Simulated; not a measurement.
A set of 12 reactions (isomerisation), with CCSD(T)/CBS values in kJ/mol:

```json
{"reaction": "`Cc1ccsc1` → `C#CC(=C)SC`", "ΔE": "226.7"}
{"reaction": "`O[SiH2]C([SiH3])Cl` → `C[Si](O)([SiH3])Cl`", "ΔE": "-182.3"}
{"reaction": "`[OH][GeH]1[CH2][SiH2]1` → `O[CH]1[SiH2][GeH2]1`", "ΔE": "131.5"}
{"reaction": "`C=CCOCF` → `FC1CCOC1`", "ΔE": "-62.2"}
{"reaction": "`C#CCCN` → `CC1(C)C=N1`", "ΔE": "6.0"}
{"reaction": "`F[SiH2]N[SiH2][SiH3]` → `F[SiH2]N([SiH3])[SiH3]`", "ΔE": "-57.2"}
{"reaction": "`FC1C[SiH2]S1` → `F[Si]1(S)CC1`", "ΔE": "-143.9"}
{"reaction": "`C#[C][GeH2][CH3]` → `C=C=[CH][GeH3]`", "ΔE": "37.5"}
{"reaction": "`NC[SiH3]` → `CN[SiH3]`", "ΔE": "-58.2"}
{"reaction": "`C=C=[C](F)[SnH3]` → `C#[C][SnH]([CH3])[F]`", "ΔE": "-214.9"}
{"reaction": "`C1=CCC=CC1` → `C1=C[C@H]2C[C@H]2C1`", "ΔE": "48.5"}
{"reaction": "`CC1OCCCO1` → `CC(C)(C)OC=O`", "ΔE": "-81.4"}
```

Isolated molecules relaxed with PBE0-D4/def2-TZVP; ΔE leaves out vibrations. CCSD(T)/CBS is the MP2 limit (def2-TZVPP, def2-QZVPP) plus CCSD(T) − MP2 in def2-TZVPP, frozen cores. DFT in def2-TZVPP. def2 core potentials past Kr. For Ge, Sn outer-core shells are correlated without core-valence functions, which leaves a few kJ/mol of doubt a bond. Scalar relativity is left out up to krypton. Each species was taken in one conformer, which may not be the lowest.

**Question.** Give the mean, mean absolute and largest difference (level minus CCSD(T)/CBS, kJ/mol) for: PBE-D4, PBE0-D4, ωB97X-V, B2PLYP, PBE0, HF/def2-TZVPP, MP2/def2-TZVPP, SCS-MP2/def2-TZVPP, CCSD/def2-TZVPP, HF/def2-QZVPP, MP2/def2-QZVPP, SCS-MP2/def2-QZVPP, HF/CBS(def2), CCSD/CBS(def2). (An estimate is asked.)

**Answer.** The program gave:
```csv
level,mean,mean absolute,largest
PBE-D4,2.0,17.2,57.8
PBE0-D4,2.1,16.6,46.4
ωB97X-V,0.3,10.5,27.5
B2PLYP,0.9,5.0,16.8
PBE0,2.4,16.2,45.7
HF/def2-TZVPP,2.3,9.9,-21.3
MP2/def2-TZVPP,-1.8,9.1,18.4
SCS-MP2/def2-TZVPP,-1.0,5.5,12.8
CCSD/def2-TZVPP,1.0,2.3,11.7
HF/def2-QZVPP,1.7,9.6,-21.1
MP2/def2-QZVPP,-2.5,9.5,-20.7
SCS-MP2/def2-QZVPP,-1.7,5.9,-16.3
HF/CBS(def2),1.6,9.6,-21.1
CCSD/CBS(def2),0.0,2.2,5.0
```

The largest T1 diagnostic in the set is 0.014, for `C=C=[C](F)[SnH3]` (customary mark 0.02).

CCSD(T)/CBS is a level of theory with its own doubt, and the functionals carry their triple-zeta basis error, so these figures describe this set and don't rank the functionals.

Wall-clock times of runs on species here (10 to 17 atoms): PBE-D4/def2-TZVPP single point (24 runs), 1.1 to 6 s each on 2 to 4 threads, plus one NVIDIA H100 GPU for 2 of the runs; wB97X-V/def2-TZVPP single point (24 runs), 2.8 to 18 s each on 2 to 4 threads, plus one NVIDIA H100 GPU for 2 of the runs; PBE0-D4/def2-TZVP relaxation (24 runs), 13 s to 2.8 min each on 2 to 4 threads, plus one NVIDIA H100 GPU for 2 of the runs; PBE0-D4/def2-TZVP vibrational analysis (12 runs), 81 s to 8 min each on 2 to 4 threads. They ran on various AMD EPYC, Arm Neoverse and Intel Xeon processors (where recorded). Some hosts and some GPUs were shared with other jobs. The program was a development build.
